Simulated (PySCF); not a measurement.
## ORD: SMILES CC[C@H]1C(=O)O[C@]1(C)F, C6H9FO2

Molfile (atoms numbered from 1):
```
C6H9FO2
     RDKit          3D

 18 18  0  0  0  0  0  0  0  0999 V2000
    2.3319   -0.6347   -0.3063 C   0  0  0  0  0  0  0  0  0  0  0  0
    0.8661   -0.7549    0.0950 C   0  0  0  0  0  0  0  0  0  0  0  0
    0.2124    0.6207    0.1094 C   0  0  1  0  0  0  0  0  0  0  0  0
   -0.1283    1.2382   -1.2378 C   0  0  0  0  0  0  0  0  0  0  0  0
    0.4460    1.4964   -2.2408 O   0  0  0  0  0  0  0  0  0  0  0  0
   -1.4575    1.3769   -0.9500 O   0  0  0  0  0  0  0  0  0  0  0  0
   -1.3101    0.7643    0.3341 C   0  0  1  0  0  0  0  0  0  0  0  0
   -2.1800   -0.4537    0.5310 C   0  0  0  0  0  0  0  0  0  0  0  0
   -1.5979    1.6860    1.3057 F   0  0  0  0  0  0  0  0  0  0  0  0
    2.7912   -1.6183   -0.3547 H   0  0  0  0  0  0  0  0  0  0  0  0
    2.4149   -0.1629   -1.2817 H   0  0  0  0  0  0  0  0  0  0  0  0
    2.8788   -0.0334    0.4159 H   0  0  0  0  0  0  0  0  0  0  0  0
    0.3491   -1.4035   -0.6150 H   0  0  0  0  0  0  0  0  0  0  0  0
    0.7830   -1.2012    1.0885 H   0  0  0  0  0  0  0  0  0  0  0  0
    0.7748    1.3059    0.7476 H   0  0  0  0  0  0  0  0  0  0  0  0
   -3.2213   -0.1406    0.5460 H   0  0  0  0  0  0  0  0  0  0  0  0
   -2.0294   -1.1546   -0.2839 H   0  0  0  0  0  0  0  0  0  0  0  0
   -1.9325   -0.9242    1.4788 H   0  0  0  0  0  0  0  0  0  0  0  0
  1  2  1  0
  2  3  1  0
  3  4  1  0
  4  5  2  0
  4  6  1  0
  6  7  1  0
  7  8  1  0
  7  9  1  1
  7  3  1  0
  1 10  1  0
  1 11  1  0
  1 12  1  0
  2 13  1  0
  2 14  1  0
  3 15  1  1
  8 16  1  0
  8 17  1  0
  8 18  1  0
M  END
```

The calculation used PySCF, TDDFT wB97X-D/def2-SVPD circular dichroism and optical rotation, one conformer, gas phase. Geometry: GFN2-xTB.

The molecule is flexible and this is one conformer; a measurement averages over conformers. States above about 10.2 eV (minus the energy of the highest occupied orbital) lie near or above the ionisation threshold and depend on the basis.

Stereocentres: C3 S, C7 R.

Q: What is the specific rotation at 633, 589.3, 546, 436, 405, 365, 355 nm?

A: [α] in deg dm⁻¹ (g/mL)⁻¹:
| λ (nm) | origin-invariant length gauge | modified velocity gauge | length gauge (centre of mass) | isotropic polarisability (au) |
| --- | --- | --- | --- | --- |
| 633 | +70.9 | +75.6 | +71.4 | 76.2 |
| 589.3 | +82.6 | +88.1 | +83.1 | 76.4 |
| 546 | +97.4 | +103.9 | +98.0 | 76.6 |
| 436 | +159.9 | +170.9 | +160.9 | 77.6 |
| 405 | +188.9 | +202.2 | +190.1 | 78.1 |
| 365 | +239.9 | +257.3 | +241.3 | 78.9 |
| 355 | +255.8 | +274.6 | +257.4 | 79.1 |

Q: And for the mirror image at 589.3 nm?

A: -82.6 deg dm⁻¹ (g/mL)⁻¹ (origin-invariant length gauge): the same size and the opposite sign.

Q: What is the molar rotation [Φ] = [α]·M/100 of the geometry above at 589.3 nm?

A: With M = 132.13 g/mol, +109.2 deg cm² dmol⁻¹ (origin-invariant length gauge).

The first excitation lies at 5.89 eV (211 nm) with R = -3.2 × 10⁻⁴⁰ esu² cm² (velocity form).

Time and hardware: the PySCF run behind this (18 atoms in its input) took 2.6 min of wall time on one thread of Intel Xeon Platinum 8259CL, with a peak memory of 1.1 GiB. The host was shared with other jobs.
